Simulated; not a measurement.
The input (input.yaml):

```yaml
crystal:
  periodic: [false, false, false]
  atoms:
    - { symbol: B, position_ang: [-0.098087, -0.040091, 0.096314] }
    - { symbol: Cl, position_ang: [0.120566, -0.807514, 1.750282] }
    - { symbol: O, position_ang: [0.900665, -0.188208, -0.819201] }
    - { symbol: H, position_ang: [1.74573, -0.390994, -0.406857] }
    - { symbol: Cl, position_ang: [-1.77916, -0.168404, -0.600782] }
    - { symbol: O, position_ang: [-0.092858, 1.654413, 0.581659] }
    - { symbol: H, position_ang: [-0.818584, 2.055939, 0.075347] }
    - { symbol: H, position_ang: [-0.372074, 1.648659, 1.511239] }
basis:
  gaussian: { orbitals: def2-SVP }
hamiltonian:
  xc: pbe0
  dispersion: d4
neb:
  order_check: false
  images: 7
  f_tol: 0.05
  max_iterations: 60
  final_atoms:
    - { symbol: B, position_ang: [-0.08223471, 0.48180552, -0.49751678] }
    - { symbol: Cl, position_ang: [0.11192236, 0.03680606, 3.10600945] }
    - { symbol: O, position_ang: [1.14643892, -0.05374246, -0.54701305] }
    - { symbol: H, position_ang: [1.21122019, -0.82225173, -1.12161032] }
    - { symbol: Cl, position_ang: [-1.42932685, -0.15683438, -1.47425272] }
    - { symbol: O, position_ang: [-0.28708831, 1.54199187, 0.32983522] }
    - { symbol: H, position_ang: [-1.18700747, 1.88283518, 0.29468799] }
    - { symbol: H, position_ang: [0.12227386, 0.85318994, 2.0978612] }
  initial_path:
    images:
      - { positions_ang: [[-0.098087, -0.040091, 0.096314], [0.120566, -0.807514, 1.750282], [0.900665, -0.188208, -0.819201], [1.74573, -0.390994, -0.406857], [-1.77916, -0.168404, -0.600782], [-0.092858, 1.654413, 0.581659], [-0.818584, 2.055939, 0.075347], [-0.372074, 1.648659, 1.511239]] }
      - { positions_ang: [[-0.07129928, -0.02884933, 0.07061423], [0.09134244, -0.61224663, 1.86353309], [0.98342012, -0.13199675, -0.79143187], [1.69650248, -0.52011448, -0.52405476], [-1.7341713, -0.12896851, -0.68576797], [-0.12835696, 1.64121061, 0.57494592], [-0.90849629, 2.01523512, 0.14216387], [-0.32274321, 1.52952998, 1.53799849]] }
      - { positions_ang: [[-0.04451156, -0.01760766, 0.04491445], [0.06211888, -0.41697926, 1.97678419], [1.06617524, -0.07578549, -0.76366275], [1.64727497, -0.64923497, -0.64125252], [-1.6891826, -0.08953302, -0.77075393], [-0.16385592, 1.62800821, 0.56823285], [-0.99840859, 1.97453123, 0.20898073], [-0.27341242, 1.41040096, 1.56475799]] }
      - { positions_ang: [[-0.01772384, -0.00636599, 0.01921468], [0.03289532, -0.22171189, 2.09003528], [1.14893036, -0.01957424, -0.73589362], [1.59804745, -0.77835545, -0.75845029], [-1.6441939, -0.05009754, -0.8557399], [-0.19935488, 1.61480582, 0.56151977], [-1.08832088, 1.93382735, 0.2757976], [-0.22408164, 1.29127194, 1.59151748]] }
      - { positions_ang: [[0.00906387, 0.00487568, -0.0064851], [0.00367176, -0.02644451, 2.20328638], [1.23168548, 0.03663701, -0.70812449], [1.54881994, -0.90747593, -0.87564805], [-1.5992052, -0.01066205, -0.94072587], [-0.23485384, 1.60160342, 0.55480669], [-1.17823317, 1.89312347, 0.34261446], [-0.17475085, 1.17214291, 1.61827698]] }
      - { positions_ang: [[-0.01376077, 0.12410814, -0.12924302], [0.03073441, -0.01063187, 2.42896714], [1.21037384, 0.01404214, -0.66784663], [1.46442, -0.88616988, -0.93713862], [-1.55673561, -0.04720513, -1.07410758], [-0.24791246, 1.58670053, 0.49856383], [-1.18042675, 1.8905514, 0.33063284], [-0.10049467, 1.09240467, 1.73817303]] }
      - { positions_ang: [[-0.03658542, 0.2433406, -0.25200094], [0.05779706, 0.00518077, 2.65464791], [1.1890622, -0.00855273, -0.62756877], [1.38002007, -0.86486383, -0.99862918], [-1.51426602, -0.08374821, -1.20748929], [-0.26097107, 1.57179765, 0.44232096], [-1.18262032, 1.88797932, 0.31865123], [-0.0262385, 1.01266643, 1.85806909]] }
      - { positions_ang: [[-0.05941006, 0.36257306, -0.37475886], [0.08485971, 0.02099342, 2.88032868], [1.16775056, -0.03114759, -0.58729091], [1.29562013, -0.84355778, -1.06011975], [-1.47179643, -0.1202913, -1.34087101], [-0.27402969, 1.55689476, 0.38607809], [-1.1848139, 1.88540725, 0.30666961], [0.04801768, 0.93292819, 1.97796514]] }
      - { positions_ang: [[-0.08223471, 0.48180552, -0.49751678], [0.11192236, 0.03680606, 3.10600945], [1.14643892, -0.05374246, -0.54701305], [1.21122019, -0.82225173, -1.12161032], [-1.42932685, -0.15683438, -1.47425272], [-0.28708831, 1.54199187, 0.32983522], [-1.18700747, 1.88283518, 0.29468799], [0.12227386, 0.85318994, 2.0978612]] }
```

Command:

```bash
$ dft run input.yaml --threads 2 --pin off --max-ram 3072MiB --backend cpu --events-out ev --progress --plain --runs-dir out
```

Hardware: 2 threads of Arm Neoverse N1 (shared host).

Problem. Roughly how long does this run take, and how much memory?

Solution. 4.5 min, with a peak of 0.19 GiB, for 10 band iterations.
